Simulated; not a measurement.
Results at the PBE0-D4/def2-TZVP geometry: LUMO energy (PBE0/def2-TZVPP) -0.48 eV; HOMO energy (PBE0/def2-TZVPP) -7.78 eV; HOMO energy (ωB97M-V/def2-TZVPP) -10.01 eV.

Each molecule was computed in one conformer, which needn't be the lowest.

Which molecule gave them?
A. `[F][GeH]1[CH2]C[O]1`
B. `[CH3][Al]([CH3])[O]BCl`
C. `C[CH]([AlH2])B(O)Cl`
D. `BSC(O)OC`

B. The others give `[F][GeH]1[CH2]C[O]1`: 0.03, -8.07, -10.47; `BSC(O)OC`: -1.18, -7.85, -10.07; `C[CH]([AlH2])B(O)Cl`: -0.62, -7.35, -9.50.

Wall-clock times of runs on species here: PBE0-D4/def2-TZVP relaxation (4 runs), 25 s to 2.2 min each. They ran on 2 to 4 threads of AMD EPYC 7R13 or Arm Neoverse V1, plus one NVIDIA H100 GPU for 3 of the runs. Shared hosts and GPUs; development build.
